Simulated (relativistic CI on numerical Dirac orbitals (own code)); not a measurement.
# Th3+ (5f) in a crystal field

Calculated by Dirac-Coulomb-Breit CI, KLI orbitals optimised for each configuration, a model potential for QED, valence Slater integrals scaled by 0.8, one configuration in a parametric crystal field (own radial code).

Field parameters in Wybourne normalisation; cubic f-shell fields have B⁴₄ = √(5/14) B⁴₀ and B⁶₄ = −√(7/2) B⁶₀. The field is a parameter set, without covalency.

S is read from ⟨S²⟩ = S(S + 1).

Powder χT (cm³ K mol⁻¹) by Van Vleck's formula, with temperature-independent terms:

```tsv
Field	2 K	5 K	10 K	20 K	50 K	100 K	200 K	300 K
C2v, B20 = 160, B22 = 770, B40 = 2010, B42 = -1030, B44 = 30, B60 = 1980, B62 = 630, B64 = -480, B66 = -50 cm⁻¹	0.377	0.386	0.399	0.427	0.503	0.581	0.646	0.685
D3h, B20 = 1240, B40 = -800, B60 = -2110, B66 = -550 cm⁻¹	0.553	0.555	0.558	0.564	0.582	0.612	0.671	0.717
D3h, B20 = 1100, B40 = -100, B60 = 200, B66 = -260 cm⁻¹	0.561	0.564	0.568	0.576	0.602	0.643	0.711	0.752
D3h, B20 = -90, B40 = -1520, B60 = 220, B66 = -620 cm⁻¹	0.434	0.438	0.445	0.459	0.506	0.587	0.693	0.742
D3h, B20 = 1250, B40 = 140, B60 = -230, B66 = 1570 cm⁻¹	0.51	0.512	0.516	0.523	0.546	0.583	0.648	0.696
Oh, B40 = 2160, B60 = 710 cm⁻¹	0.196	0.2	0.208	0.222	0.266	0.338	0.48	0.59
```

Q: For Oh, B40 = 2160, B60 = 710 cm⁻¹: what effective moment follows at 300 K?

A: μ_eff = √(8χT) = 2.17 μB. The LS value g√(J(J + 1)) of the free ion's 2F°_5/2 level is 2.54 μB.
